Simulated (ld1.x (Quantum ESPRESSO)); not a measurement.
**Logarithmic derivatives: praseodymium, TM**

praseodymium, norm-conserving Troullier–Martins (Kleinman–Bylander form), made with ld1.x (Quantum ESPRESSO) 7.5 (LDA (PZ), scalar-relativistic). Core [Kr] 4d10 4f2, reference 5s2 5p6 5d1 6s1 6p0 (charge +1). Waves: 5p (bound): rc 2.10 bohr; 5d (bound): rc 3.15 bohr; 5f channel at -0.05 Ry: rc 2.70 bohr; 5s (bound): rc 2.35 bohr. Local part: the s channel. Core correction: a·sin(br)/r model core, default radius (core density twice the valence density).

Occupied shells without a wave of their own: 6s. They enter only through the test configuration that unscreens the potential, and ld1.x also counts them in the model core charge.

The phase is arctan(r·u′/u) with u = r·R(r), unwrapped; energies in Ry, scanned from -6 to 5 Ry. A pole is an energy at which the radial function vanishes at the test radius. The pseudo phase is shifted by a multiple of π to meet the all-electron one at the reference energy, and phase errors are pseudo minus all-electron; the curves can meet again beyond the range given. Levels narrower than the energy grid can be missing from the lists of poles.

**Question.** For each channel, where are the poles, and over which energies does the pseudopotential scatter like the atom?

**Answer.**

```csv
channel,radius (bohr),reference energy (Ry),"poles, all-electron","poles, pseudo",unbroken range about the reference energy with phases within 0.05 rad,phase error 1 Ry above the reference energy (rad)
s,3.42,-3.55,"-3.53, 1.05","-3.53, 0.28, 4.34",below -1.4,-0.003
p,3.42,-2.21,"-2.13, 2.02","-2.13, 1.97",below 3.7,-0.000
d,3.42,-0.65,"-0.21, 3.81","-0.21, 3.72",below 1.3,-0.002
f,3.42,-0.05,"-0.90, 1.99","-4.87, 1.43",-0.8 to 0.3,-0.227
```

Note: ghost state, extra bound levels that the all-electron valence spectrum of the same l lacks: f at -66.4 eV. A true bound ghost makes a file unfit for plane-wave use. The potential misses its own reference levels by up to 1.3 eV, so it is not fit for use. ld1.x takes every shell without a wave as core, so the model core holds the 6s electrons as well and exchange and correlation see them twice. This cancels in the reference configuration, but the file is broken for other ones, and its errors say nothing about a proper core correction.

Phases in the p channel:

| E (Ry) | all-electron | pseudo |
| --- | --- | --- |
| -6.00 | 1.439 | 1.439 |
| -5.48 | 1.432 | 1.432 |
| -4.96 | 1.422 | 1.423 |
| -4.44 | 1.411 | 1.411 |
| -3.92 | 1.395 | 1.395 |
| -3.40 | 1.373 | 1.373 |
| -2.88 | 1.331 | 1.331 |
| -2.36 | 1.000 | 1.000 |
| -1.84 | -1.745 | -1.745 |
| -1.32 | -1.845 | -1.845 |
| -0.80 | -1.981 | -1.982 |
| -0.28 | -2.379 | -2.385 |
| 0.24 | -3.811 | -3.829 |
| 0.76 | -4.434 | -4.441 |
| 1.28 | -4.604 | -4.609 |
| 1.80 | -4.686 | -4.692 |
| 2.32 | -4.743 | -4.750 |
| 2.84 | -4.794 | -4.805 |
| 3.36 | -4.855 | -4.878 |
| 3.88 | -4.957 | -5.024 |
| 4.40 | -5.239 | -5.676 |
| 4.92 | -6.699 | -7.345 |

Cost: the run behind this took 2.7 s (wall time) on one thread (processor not recorded).
